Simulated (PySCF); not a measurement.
# Am²⁺ (americium, charge +2): UHF calculation

Configuration: [Rn] 5f6 6d1, one real determinant (an excited configuration). Computed with PySCF 2.14 in cc-pVDZ-X2C (9s8p6d4f1g, 100 functions), with the spin-free X2C one-electron Hamiltonian (Gaussian nucleus).

```
Total energy                                                  : -30384.195133 hartree
One-electron energy                                           : -41154.8574 hartree
Hartree (Coulomb) energy                                      : 11278.5471 hartree
Exchange energy                                               : -507.8848 hartree
⟨S²⟩                                                          : 15.7561
⟨L²⟩                                                          : 18.061
Sum of ⟨r⟩                                                    : 50.29 bohr
Sum of ⟨r²⟩                                                   : 59.07 bohr²
Traceless quadrupole moment −½Σ⟨3z² − r²⟩ along its main axis : 2.11 e·bohr²
Langevin diamagnetic susceptibility                           : -46.8 ×10⁻⁶ cm³/mol
```

```csv
shell,electrons,mean orbital energy (eV),spread (eV),"rms radius, mean of both spins (bohr)"
1s α,1,-125690.5,0,0.0145
1s β,1,-125690.5,0,0.0145
2s α,1,-23984.4,0,0.0589
2s β,1,-23984.3,0,0.0589
2p α,3,-19900.2,0.009,0.0560
2p β,3,-19900.1,0.036,0.0560
3s α,1,-6220.8,0,0.150
3s β,1,-6219.5,0,0.150
3p α,3,-5077.2,0.055,0.156
3p β,3,-5075.7,0.063,0.156
3d α,5,-4046.5,0.332,0.144
3d β,5,-4044.9,0.185,0.144
4s α,1,-1674.8,0,0.323
4s β,1,-1673.9,0,0.323
4p α,3,-1294.0,0.092,0.348
4p β,3,-1293.3,0.129,0.348
4d α,5,-899.03,0.133,0.364
4d β,5,-898.12,0.342,0.364
4f α,7,-496.81,1.302,0.360
4f β,7,-494.75,0.391,0.360
5s α,1,-407.23,0,0.667
5s β,1,-402.42,0,0.667
5p α,3,-285.32,0.089,0.747
5p β,3,-278.67,0.225,0.747
5d α,5,-150.40,2.050,0.881
5d β,5,-140.08,1.092,0.881
6s α,1,-80.563,0,1.49
6s β,1,-74.534,0,1.49
6p α,3,-47.626,0.541,1.81
6p β,3,-42.445,0.886,1.81
5f α,6,-28.192,0.940,1.35
6d α,1,-18.956,0,2.76
```

⟨L²⟩ = 18.06 against 30 for a pure H term, so this real determinant mixes terms. Spin-orbit coupling, absent here, splits the open shell strongly.

Densities and radii are taken from the X2C orbitals without a picture-change correction, which distorts them close to the nucleus.

Spin-orbit constants ζ (cm⁻¹) from the X2C one-electron operator on these orbitals: bare nucleus, nucleus screened by l(l+1)(2l+1)/3 electrons, and screened by the Breit-Pauli mean field of the electrons.

```json
{"shell": "2p", "bare": "21110000", "screened nucleus": "20670000", "mean field": "n/a"}
{"shell": "3p", "bare": "4965000", "screened nucleus": "4861000", "mean field": "n/a"}
{"shell": "3d", "bare": "738300", "screened nucleus": "660600", "mean field": "n/a"}
{"shell": "4p", "bare": "1317000", "screened nucleus": "1289000", "mean field": "n/a"}
{"shell": "4d", "bare": "181400", "screened nucleus": "162300", "mean field": "n/a"}
{"shell": "4f", "bare": "43440", "screened nucleus": "30630", "mean field": "n/a"}
{"shell": "5p", "bare": "308300", "screened nucleus": "301800", "mean field": "n/a"}
{"shell": "5d", "bare": "35090", "screened nucleus": "31400", "mean field": "n/a"}
{"shell": "5f", "bare": "4203", "screened nucleus": "2964", "mean field": "n/a"}
{"shell": "6p", "bare": "51770", "screened nucleus": "50680", "mean field": "n/a"}
{"shell": "6d", "bare": "3138", "screened nucleus": "2808", "mean field": "n/a"}
```

To first order the Landé constant is A = 414.5 cm⁻¹, so the lowest level has J = 3/2 and lies 1.08 eV below the centre of the term. This holds in LS coupling only.
